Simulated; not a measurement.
Computed with an electronic-structure code on PBE0-D4/def2-TZVP structures; ΔE is electronic, products minus reactants. CCSD(T)/CBS adds triple-zeta CCSD(T) − MP2 to the extrapolated MP2 energy (def2 sets, frozen cores). This one scheme is used for every species. DFT in def2-TZVPP. B3LYP here is the variant with VWN-RPA as its local correlation; programs differ in this. For Ge outer-core shells are correlated without core-valence functions, which leaves a few kJ/mol of doubt a bond. Scalar relativity is left out up to krypton. Each species was taken in one conformer, which may not be the lowest.

`C[O][Ge]([OH])([Cl])[Cl]` + `C#CC` → `[OH][GeH]([Cl])[Cl]` + `CC#COC`  (formal exchange of groups at a Ge–O bond)

```
          level  ΔE (kJ/mol)  difference from CCSD(T)/CBS
         PBE-D4        106.5                        -28.0
      r2SCAN-D4        120.6                        -13.9
        PBE0-D4        111.2                        -23.3
       B3LYP-D4        118.9                        -15.6
        ωB97X-V        121.4                        -13.1
        ωB97M-V        124.0                        -10.5
         B2PLYP        123.6                        -10.9
         r2SCAN        119.4                        -15.1
           PBE0        106.9                        -27.6
  HF/def2-TZVPP        125.4                         -9.1
 MP2/def2-TZVPP        138.3                          3.8
CCSD/def2-TZVPP        133.5                         -1.0
  HF/def2-QZVPP        125.7                         -8.8
   HF/CBS(def2)        125.7                         -8.8
  MP2/CBS(def2)        138.6                          4.1
 CCSD/CBS(def2)        133.8                         -0.7
    CCSD(T)/CBS        134.5                            0
```

Largest T1 diagnostic among the species: 0.012.

The D4 term adds +7.7 kJ/mol with B3LYP and +4.3 kJ/mol with PBE0; it sums over pairs of atoms, weighted by their polarisabilities, and B3LYP, whose exchange is more repulsive, gets the larger term. From PBE to PBE0 (25 % exact exchange), in def2-TZVPP and without D4, ΔE moves by +5.2 kJ/mol. In def2-TZVPP, CCSD(T) changes the Hartree–Fock value by +8.8 kJ/mol (the triples alone add +0.7 kJ/mol) and MP2 changes it by +12.9 kJ/mol.

CCSD(T)/CBS has its own doubt, a few kJ/mol and more with outer-core shells, so smaller differences from it don't rank the levels.

Wall times of runs on species here (6 to 11 atoms): PBE-D4/def2-TZVPP single point (4 runs), 0.7 to 7 s each on 2 to 4 threads, plus one NVIDIA H100 GPU for one of the runs; r2SCAN-D4/def2-TZVPP single point (4 runs), 1.4 to 6.5 s each on 2 to 4 threads, plus one NVIDIA H100 GPU for one of the runs; MP2/def2-QZVPP single point (3 runs), 9.5 to 17 s each on 2 to 4 threads, plus one NVIDIA H100 GPU for one of the runs; PBE0-D4/def2-TZVP vibrational analysis (2 runs), 21 to 77 s each on 2 to 4 threads. They ran on various AMD EPYC and Arm Neoverse processors (where recorded). Some hosts and some GPUs were shared with other jobs. The program was a development build.
